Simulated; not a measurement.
Cf59+, 39 electrons, occupied as [Ar] 3d10 4s1.75 4p6 4d3 4f0.25 (fractional occupations, a model configuration). All-electron calculation, Dirac Kohn-Sham, exchange-only B88, spin-unpolarised, spherical densities, finite nucleus; open shells fill j = l - 1/2 first; Fermi nuclear charge, rms radius 5.84 fm (estimated from 0.836 A^(1/3) + 0.57 fm). Program: a radial shooting solver on a logarithmic mesh with Libxc functionals.

Radial electron density D(r) = 4 pi r^2 rho(r):

```
   r/bohr * D(r) (the largest magnitude, 189, reaches the edge; | marks zero)
 0.001179 |           *
 0.001499 |              *
  0.00189 |                   *
 0.002403 |                        *
 0.003055 |                             *
 0.003852 |                                   *
 0.004897 |                                        *
 0.006225 |                                            *
 0.007851 |                                             *
 0.009981 |                                            *
  0.01269 |                                         *
    0.016 |                                       *
  0.02034 |                                         *
  0.02586 |                                               *
  0.03261 |                                                     *
  0.04146 |                                                      *
   0.0527 |                                                *
  0.06646 |                                          *
  0.08449 |                                             *
   0.1074 |                                                  *
   0.1365 |                                         *
   0.1722 |                         *
   0.2189 |                  *
   0.2783 |                *
   0.3509 |         *
   0.4461 |  *
   0.5672 *
   0.7153 *
   0.9093 *
```

D(r) has 3 maxima, at r = 0.00779, 0.0377, 0.107 bohr, and minima at 0.0165, 0.0692 bohr, inside which lie 2.11, 10.91 electrons.

The calculation behind this needed 0.14 s of wall time on one thread (processor not recorded).
